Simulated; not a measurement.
Results of a calculation; reference values are marked as such.
Pt II, 77 electrons, occupied as [Xe] 4f14 5d9 (the NIST ground configuration).

Code: a radial shooting solver on a logarithmic mesh with Libxc functionals. Model: Dirac Kohn-Sham, PBE, spin-unpolarised, spherical densities, finite nucleus; open shells fill j = l - 1/2 first; Fermi nuclear charge, rms radius 5.427 fm.

Energy parts (hartree):
part                       energy
total                 -18442.5618
kinetic                21087.1637
electron-nucleus      -46338.1019
Hartree                 7165.3409
exchange-correlation    -356.9645

Orbitals (lengths in bohr, moments of r in powers of bohr; <r^-3> diverges for s and p1/2; r(90%) holds 90 % of the orbital's charge):
orbital  occ.  eigenvalue (hartree)  <r^-3>  r(90%)       <r^4>  small-component weight
1s1/2       2             -2876.749       -  0.0313   4.524e-07                8.74e-02
2s1/2       2             -505.2509       -   0.112  0.00006623                2.00e-02
2p1/2       2             -484.4035       -  0.0984  0.00003944                2.01e-02
2p3/2       4             -420.8692   19610   0.110  0.00006034                1.79e-02
3s1/2       2             -118.8961       -   0.275    0.002415                6.66e-03
3p1/2       2             -109.5057       -   0.266    0.002110                6.61e-03
3p3/2       4             -95.53970    4536   0.288    0.002888                5.98e-03
3d3/2       4             -79.85219   790.6   0.261    0.001924                5.86e-03
3d5/2       6             -76.84181   659.1   0.267    0.002115                5.69e-03
4s1/2       2             -25.77916       -   0.596     0.05481                2.24e-03
4p1/2       2             -21.78890       -   0.607     0.05878                2.15e-03
4p3/2       4             -18.46304    1083   0.656     0.07990                1.91e-03
4d3/2       4             -11.91575   168.4   0.690     0.09701                1.71e-03
4d5/2       6             -11.29719   137.3   0.706      0.1066                1.65e-03
5s1/2       2              -4.02914       -    1.37       1.528                5.50e-04
4f5/2       6              -2.93574   27.94   0.828      0.2160                1.27e-03
4f7/2       8              -2.80883   26.56   0.840      0.2296                1.24e-03
5p1/2       2              -2.75826       -    1.50       2.239                4.66e-04
5p3/2       4              -2.21148   174.2    1.66       3.284                3.93e-04
5d3/2       4              -0.55483   14.26    2.52       18.26                2.02e-04
5d5/2       5              -0.50456   11.07    2.64       22.21                1.86e-04
6s1/2       0              -0.47268       -    4.00       108.8                6.73e-05
6p1/2       0              -0.27030       -    5.19       305.8                3.87e-05
6p3/2       0              -0.23556   10.93    5.69       445.3                3.15e-05

The highest occupied level is 5d5/2 at -13.730 eV. The electron density at the nucleus is 1.974e+06 e/bohr^3. For comparison, the ionisation energy in NIST's Atomic Spectra Database is 18.6 eV (measured). In exact Kohn-Sham theory the highest level is minus the ionisation energy, but local and semilocal functionals leave it too shallow, through self-interaction and a potential that decays too fast; potentials with the right tail come closer. The density falls to 0.001 e/bohr^3 at r = 3.86 bohr.

Run on one thread of a shared host, so times are rough (Intel(R) Xeon(R) Platinum 8559C): 0.17 s of CPU time, 0.17 s wall, 14 iterations on 2360 mesh points.

Beside tabulated values, note that spin-unpolarised runs miss the spin-polarisation part of the exchange energy of open shells.
